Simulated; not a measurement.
Compare A (`F[SiH](F)[SiH2]Cl`) with its isomer B (`F[Si](F)([SiH3])Cl`).

Gas-phase electronic energies from the program, PBE0-D4/def2-TZVP geometries. CBS: MP2 limit from def2 TZ/QZ plus the TZ coupled-cluster correction, frozen cores. DFT in def2-TZVPP. B3LYP here is the variant with VWN-RPA as its local correlation; programs differ in this. Each species was taken in one conformer, which may not be the lowest.

(1) Which isomer does CCSD(T)/CBS put lower? Give the gap. (An estimate is asked.)

(2) Give E(B) − E(A) in kJ/mol with BLYP-D4, PBE-D4, B3LYP, CCSD(T)/def2-SVP, PBE0-D4, ωB97M-V, CCSD(T)/def2-TZVPP. (Estimate.)

(3) Does the order hold for the free energy at 298.15 K (harmonic terms from PBE0-D4)? (An estimate is asked.)

Largest T1 diagnostic: 0.012.

Answers

(1) The calculation gave: B, by 24.6 kJ/mol.

(2) Computed: BLYP-D4 -25.4, PBE-D4 -27.3, B3LYP -23.0, CCSD(T)/def2-SVP -28.5, PBE0-D4 -26.4, ωB97M-V -27.0, CCSD(T)/def2-TZVPP -26.0. None reverses the order clearly.

(3) The calculation gave: Yes: G(B) − G(A) = -24.7 kJ/mol, for one conformer each. Modes under 60 cm⁻¹, often nearly free rotors, make the harmonic entropy too high.

At CCSD(T), def2-SVP lies −3.9 kJ/mol from the extrapolated value and def2-TZVPP −1.4 kJ/mol. Leaving LDA and LC-ωPBE aside and taking each functional with its dispersion term where it has one, the values, not all of them listed here, spread over 6.2 kJ/mol, from B97M-V to BHLYP-D4. LDA lies −5.8 kJ/mol from PBE without D4.

Wall-clock times of runs on species here (8 atoms): BLYP-D4/def2-TZVPP single point (2 runs), 1.6 to 1.8 s each; BHLYP-D4/def2-TZVPP single point (2 runs), 2.6 to 3.1 s each; wB97M-V/def2-TZVPP single point (2 runs), 10 to 11 s each; CCSD(T)/def2-TZVPP single point (2 runs), 98 s to 1.8 min each. They ran on 4 threads of Arm Neoverse V1. The hosts were shared with other jobs. The program was a development build.
